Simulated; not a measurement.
Rb V, configuration [Ar] 3d10 4s2 4p3. Method: non-relativistic Kohn-Sham, PBE, spin-polarised, spherical densities, point nucleus; open shells are filled with parallel spins first (spin-orbit coupling, left out, can overturn this in heavy ions); relativity is left out, which matters for an element this heavy; computed with a radial shooting solver on a logarithmic mesh with Libxc functionals.

Normalised radial functions P(r) = r R(r), r in bohr:

| r | 3p up | 3p down |
|---|---|---|
| 0.004378 | 0.0100 | 0.0100 |
| 0.005701 | 0.0166 | 0.0166 |
| 0.007423 | 0.0272 | 0.0272 |
| 0.009589 | 0.0437 | 0.0437 |
| 0.01249 | 0.0702 | 0.0702 |
| 0.01613 | 0.1094 | 0.1094 |
| 0.021 | 0.1695 | 0.1695 |
| 0.02713 | 0.2523 | 0.2523 |
| 0.03533 | 0.3670 | 0.3671 |
| 0.04563 | 0.5043 | 0.5044 |
| 0.05942 | 0.6567 | 0.6569 |
| 0.07676 | 0.7790 | 0.7792 |
| 0.09995 | 0.8148 | 0.8150 |
| 0.1291 | 0.6847 | 0.6849 |
| 0.1681 | 0.3196 | 0.3198 |
| 0.2189 | -0.2618 | -0.2618 |
| 0.2828 | -0.8951 | -0.8952 |
| 0.3682 | -1.3825 | -1.3828 |
| 0.4756 | -1.4986 | -1.4994 |
| 0.6193 | -1.2342 | -1.2352 |
| 0.8 | -0.7849 | -0.7846 |
| 1.042 | -0.3653 | -0.3628 |
| 1.346 | -0.1242 | -0.1215 |
| 1.752 | -0.0263 | -0.0253 |
| 2.263 | -0.0034 | -0.0032 |
| 2.947 | -0.0002 | -0.0002 |
| 3.807 | 0.0000 | 0.0000 |
| 4.957 | 0.0000 | 0.0000 |

3p up: eigenvalue -274.65 eV, 1 radial node at r = 0.196 bohr, <r> = 0.523 bohr, 90 % of the charge inside 0.795 bohr. 3p down: eigenvalue -274.15 eV, 1 radial node at r = 0.196 bohr, <r> = 0.522 bohr, 90 % of the charge inside 0.793 bohr.

Cost: the run behind this took 0.25 s of wall time on one thread (processor not recorded).
